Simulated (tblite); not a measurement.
Record of a relaxation.

Compound: C2HB2F5S.
Numbering: `[F:1][B:2]([F:3])[BH:4][S:5][C:6]([F:7])=[C:8]([F:9])[F:10]` (hydrogens: H11 on B4)

Computed with GFN2-xTB (tblite), gas phase: L-BFGS steps from a force-field or distance-geometry start until the largest atomic force falls under 0.01 eV/Å. 6 of its 75 geometries are shown.

Step 0: E = -929.5480 eV, largest atomic force 3.649 eV/Å
```
atom  x, y, z in Å  |  force x, y, z in eV/Å
F1      3.978   -0.095   -0.137   -3.320  -1.012   0.436
B2      2.540   -0.286   -0.029    2.512  -1.715  -1.509
F3      2.075   -1.649   -0.137    1.452   3.311   0.494
B4      1.457    0.973   -0.015   -1.366  -1.187   1.044
S5     -0.056    0.725   -1.116    0.321  -0.178   0.176
C6     -1.335    0.066   -0.058    1.863   0.943   1.098
F7     -1.035   -0.134    1.252   -0.051   0.162  -0.754
C8     -2.545   -0.230   -0.477   -1.143  -0.262  -0.306
F9     -2.867   -0.044   -1.786   -0.470  -0.513   1.688
F10    -3.426   -0.730    0.441    0.284   0.394  -1.784
H11     1.220    1.407    1.075   -0.081   0.057  -0.581
```

Step 15: E = -930.8216 eV, largest atomic force 0.416 eV/Å
```
atom  x, y, z in Å  |  force x, y, z in eV/Å
F1      3.983   -0.081   -0.177    0.292   0.296   0.005
B2      2.683   -0.229   -0.120   -0.066  -0.132  -0.173
F3      2.359   -1.519   -0.114    0.015  -0.113   0.061
B4      1.348    0.742    0.044   -0.056  -0.109  -0.016
S5      0.024    0.511   -1.124   -0.225  -0.061  -0.083
C6     -1.341    0.214   -0.022   -0.011  -0.073   0.186
F7     -1.052    0.078    1.279   -0.040  -0.036   0.128
C8     -2.551   -0.166   -0.432    0.014   0.040  -0.211
F9     -2.943    0.000   -1.682   -0.141  -0.105  -0.183
F10    -3.501   -0.727    0.301    0.107   0.263   0.027
H11     0.996    1.180    1.061    0.111   0.030   0.261
```

Step 30: E = -931.2065 eV, largest atomic force 0.246 eV/Å
```
atom  x, y, z in Å  |  force x, y, z in eV/Å
F1      3.945    0.584   -0.386   -0.218  -0.065  -0.001
B2      2.915   -0.228   -0.193    0.035  -0.062  -0.048
F3      3.304   -1.497   -0.117   -0.060   0.194  -0.038
B4      1.316    0.195    0.140    0.062   0.003   0.151
S5     -0.029    0.095   -0.999    0.024  -0.038   0.042
C6     -1.513    0.206   -0.008    0.121  -0.074   0.053
F7     -1.391    0.367    1.316    0.108   0.048   0.008
C8     -2.740    0.011   -0.489    0.047  -0.025  -0.037
F9     -3.045   -0.165   -1.758    0.123  -0.012  -0.213
F10    -3.831   -0.032    0.251   -0.143   0.085   0.176
H11     1.073    0.466    1.257   -0.098  -0.055  -0.092
```

Step 44: E = -931.2668 eV, largest atomic force 0.042 eV/Å
```
atom  x, y, z in Å  |  force x, y, z in eV/Å
F1      3.712    0.782   -0.502   -0.018  -0.013  -0.005
B2      2.893   -0.211   -0.196    0.022  -0.014  -0.023
F3      3.518   -1.378   -0.189   -0.007   0.017  -0.008
B4      1.286   -0.012    0.232    0.013  -0.001   0.019
S5     -0.025   -0.120   -0.935    0.012   0.004   0.020
C6     -1.495    0.161    0.032   -0.015  -0.011  -0.015
F7     -1.368    0.480    1.323   -0.019   0.010  -0.010
C8     -2.716    0.069   -0.495   -0.010   0.011  -0.010
F9     -2.944   -0.247   -1.758   -0.015   0.009   0.013
F10    -3.846    0.281    0.159    0.016  -0.017  -0.017
H11     0.990    0.198    1.343    0.020   0.007   0.036
```

Step 59: E = -931.2691 eV, largest atomic force 0.016 eV/Å
```
atom  x, y, z in Å  |  force x, y, z in eV/Å
F1      3.683    0.789   -0.535    0.005  -0.011  -0.005
B2      2.890   -0.215   -0.198    0.002  -0.001   0.001
F3      3.528   -1.374   -0.215    0.009   0.002  -0.005
B4      1.291   -0.025    0.270   -0.002   0.010  -0.004
S5     -0.011   -0.130   -0.909   -0.010   0.005   0.004
C6     -1.497    0.161    0.029   -0.005   0.001   0.010
F7     -1.382    0.495    1.319   -0.013  -0.004   0.009
C8     -2.714    0.070   -0.506    0.007   0.012  -0.004
F9     -2.941   -0.246   -1.768    0.011  -0.011  -0.001
F10    -3.846    0.285    0.145    0.001  -0.001  -0.003
H11     1.003    0.191    1.382   -0.005  -0.003   0.000
```

Step 74: E = -931.2696 eV, largest atomic force 0.007 eV/Å
```
atom  x, y, z in Å  |  force x, y, z in eV/Å
F1      3.688    0.778   -0.554    0.003  -0.001  -0.002
B2      2.889   -0.216   -0.202   -0.006   0.002   0.003
F3      3.515   -1.381   -0.223   -0.001   0.003   0.001
B4      1.294   -0.012    0.278    0.004  -0.006   0.000
S5     -0.011   -0.113   -0.898   -0.001   0.002  -0.001
C6     -1.500    0.165    0.040   -0.002  -0.002   0.002
F7     -1.395    0.491    1.333    0.004   0.001   0.002
C8     -2.711    0.068   -0.507    0.000   0.004  -0.002
F9     -2.919   -0.248   -1.772   -0.001  -0.001  -0.002
F10    -3.852    0.271    0.130    0.001  -0.001   0.000
H11     1.008    0.199    1.391   -0.001   0.000   0.000
```

Q: Summarise the path.

A: The energy falls by 1.7216 eV from step 0 to step 74; nine tenths of that is first reached at step 25. It falls at every step. The largest force goes from 3.649 to 0.007 eV/Å. Among the bonds F1–B2 changes most, from 1.455 to 1.323 Å; the atoms move by 0.893 Å rms after alignment.

Q: Follow the three bonds and two angles with the largest change from start to end.

A: 
```tsv
step	E above end (eV)	largest force (eV/Å)	F1–B2 (Å)	B4–S5 (Å)	B2–F3 (Å)	F9–C8–F10 (°)	C6–C8–F10 (°)
0	1.7216	3.649	1.455	1.887	1.445	122.9	117.5
3	0.7429	1.263	1.314	1.844	1.316	117.2	120.8
6	0.5882	0.360	1.315	1.810	1.330	111.1	124.0
10	0.5232	0.391	1.318	1.810	1.330	111.1	124.6
13	0.4792	0.400	1.322	1.797	1.332	111.4	126.6
16	0.4315	0.446	1.308	1.776	1.329	111.3	126.3
19	0.3832	0.328	1.322	1.777	1.332	111.2	123.1
23	0.2304	0.922	1.334	1.750	1.345	114.2	121.2
26	0.1509	1.477	1.298	1.773	1.296	113.6	122.9
29	0.0688	0.428	1.330	1.765	1.334	111.0	123.6
32	0.0532	0.174	1.322	1.768	1.325	110.0	125.0
35	0.0353	0.224	1.321	1.763	1.325	111.1	124.3
39	0.0113	0.250	1.328	1.760	1.328	111.5	125.0
42	0.0039	0.072	1.322	1.760	1.322	111.5	125.4
45	0.0026	0.045	1.324	1.758	1.324	111.3	125.0
48	0.0018	0.033	1.323	1.758	1.323	111.2	125.1
51	0.0012	0.041	1.323	1.760	1.322	111.2	125.1
55	0.0009	0.019	1.323	1.759	1.323	111.2	124.7
58	0.0006	0.016	1.323	1.759	1.323	111.2	124.9
61	0.0005	0.021	1.323	1.760	1.323	111.2	124.9
64	0.0003	0.021	1.323	1.760	1.323	111.3	124.9
68	0.0001	0.012	1.323	1.759	1.323	111.2	125.0
71	0.0001	0.015	1.323	1.760	1.323	111.2	125.0
74	0.0000	0.007	1.323	1.759	1.323	111.2	125.1
```

The cost below is that of the whole relaxation. On one thread of an Arm Neoverse V1, shared host, this took 0.47 s.
